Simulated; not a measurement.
A set of 12 reactions (redistribution), with CCSD(T)/CBS values in kJ/mol:

```tsv
reaction	ΔE
`B[NH][AlH][SiH](F)Cl` + `B[SeH]` → `B[NH][AlH][SeH]` + `B[SiH](F)Cl`	-13.0
`F[SiH](F)[SiH](Cl)Cl` + `F[SiH2]O[SiH3]` → `F[SiH](F)[SiH3]` + `F[SiH2]O[SiH](Cl)Cl`	-29.8
`[SiH3]O/C=[CH]\[GaH2]` + `[OH][Al]([SH])[CH2]F` → `[OH][Al]([GaH2])[CH2]F` + `[SiH3]O/C=C\S`	143.4
`BB(N)C[SiH3]` + `FC1([SiH3])C=C1` → `BC1(F)C=C1` + `NB([SiH3])C[SiH3]`	-38.8
`C[SiH2][GaH][NH2]` + `[CH3][AlH][NH][AlH2]` → `[CH3][AlH][NH][SiH2]C` + `[NH2][GaH][AlH2]`	38.0
`[SiH3][N]([SiH3])[ZnH]` + `[NH2][Zn][O]CF` → `FC[O][ZnH]` + `[NH2][Zn][N]([SiH3])[SiH3]`	-3.9
`FB(F)OC(F)(F)F` + `C=[N][SnH3]` → `C=NB(F)F` + `FC(F)(F)[O][SnH3]`	-11.6
`[SiH3][N]([SiH3])[ZnH]` + `NCC1BN1` → `[NH2][Zn][N]([SiH3])[SiH3]` + `CC1BN1`	-87.3
`[CH3][Al]([CH3])[InH2]` + `CCSB(O)O` → `[CH3][Al]([CH3])[S]B(O)O` + `C[CH2][InH2]`	-89.1
`[OH][Hf]([F])([F])[I]` + `[OH][Nb]([OH])([F])([F])[F]` → `[OH][Hf]([OH])([F])[I]` + `[OH][Nb]([F])([F])([F])[F]`	11.3
`C[SiH2][Se][SiH3]` + `[SiH3][CH2][AlH][GaH2]` → `C[SiH2][AlH][GaH2]` + `[SiH3]C[Se][SiH3]`	136.0
`FC(F)(F)C[O][Hf]([Cl])([Cl])[Cl]` + `[Cl][Ti]([Cl])([Cl])[Br]` → `[Cl][Hf]([Cl])([Cl])[Br]` + `FC(F)(F)C[O][Ti]([Cl])([Cl])[Cl]`	-2.2
```

Computed with an electronic-structure code on PBE0-D4/def2-TZVP structures; ΔE is electronic, products minus reactants. CBS: MP2 limit from def2 TZ/QZ plus the TZ coupled-cluster correction, frozen cores. Double bonds are as drawn, so ΔE can hold a change between cis and trans. DFT in def2-TZVPP. B3LYP here is the variant with VWN-RPA as its local correlation; programs differ in this. def2 core potentials past Kr. For Br, Ga, Hf, I, In, Nb, Se, Sn, Ti outer-core shells are correlated without core-valence functions, which leaves a few kJ/mol of doubt a bond. Scalar relativity is left out up to krypton. One conformer a species, not always the lowest. Close contacts that the SMILES don't draw, and that count in the energies: H···Ga 2.02 Å in `[SiH3]O/C=[CH]\[GaH2]`.

Problem. Give the mean, mean absolute and largest difference (level minus CCSD(T)/CBS, kJ/mol) for: PBE-D4, r2SCAN-D4, PBE0-D4, B3LYP-D4, ωB97X-V, ωB97M-V, B2PLYP, PBE, MP2/def2-TZVPP, CCSD/def2-TZVPP, CCSD(T)/def2-TZVPP, HF/def2-QZVPP, HF/CBS(def2), CCSD/CBS(def2). (An estimate is asked.)

Solution. The program gave:
| level | mean | mean absolute | largest |
| --- | --- | --- | --- |
| PBE-D4 | -0.7 | 6.8 | -18.3 |
| r2SCAN-D4 | 0.0 | 2.5 | 5.6 |
| PBE0-D4 | -0.5 | 4.8 | -12.2 |
| B3LYP-D4 | -1.3 | 4.9 | -16.2 |
| ωB97X-V | -1.4 | 3.9 | -10.2 |
| ωB97M-V | -0.3 | 3.0 | 9.5 |
| B2PLYP | -1.2 | 3.4 | -12.7 |
| PBE | -1.8 | 7.4 | -24.1 |
| MP2/def2-TZVPP | 1.5 | 4.2 | 9.2 |
| CCSD/def2-TZVPP | -1.0 | 3.0 | -8.1 |
| CCSD(T)/def2-TZVPP | 0.0 | 2.0 | -5.9 |
| HF/def2-QZVPP | -4.5 | 10.1 | -21.2 |
| HF/CBS(def2) | -4.5 | 10.1 | -21.4 |
| CCSD/CBS(def2) | -1.0 | 1.9 | -5.0 |

The largest T1 diagnostic in the set is 0.023, for `[Cl][Ti]([Cl])([Cl])[Br]` (customary mark 0.02).

CCSD(T)/CBS is a level of theory with its own doubt, and the functionals carry their triple-zeta basis error, so these figures describe this set and don't rank the functionals.

Wall times of runs on species here (5 to 15 atoms): PBE-D4/def2-TZVPP single point (46 runs), 1 to 12 s each on 2 to 4 threads, plus one NVIDIA H100 GPU for 4 of the runs; r2SCAN-D4/def2-TZVPP single point (46 runs), 1.8 to 12 s each on 2 to 4 threads, plus one NVIDIA H100 GPU for 4 of the runs; wB97X-V/def2-TZVPP single point (46 runs), 3.1 to 15 s each on 2 to 4 threads, plus one NVIDIA H100 GPU for 4 of the runs; MP2/def2-QZVPP single point (41 runs), 4.3 to 51 s each on 2 to 4 threads, plus one NVIDIA H100 GPU for 4 of the runs; CCSD(T)/def2-TZVPP single point (42 runs), 9.5 s to 8.9 min each on 2 to 4 threads, plus one NVIDIA H100 GPU for 4 of the runs; CCSD(T)/def2-QZVPP single point, 3.2 min on 2 threads. They ran on various AMD EPYC, Arm Neoverse and Intel Xeon processors (where recorded). Some hosts and some GPUs were shared, and the program was a development build.
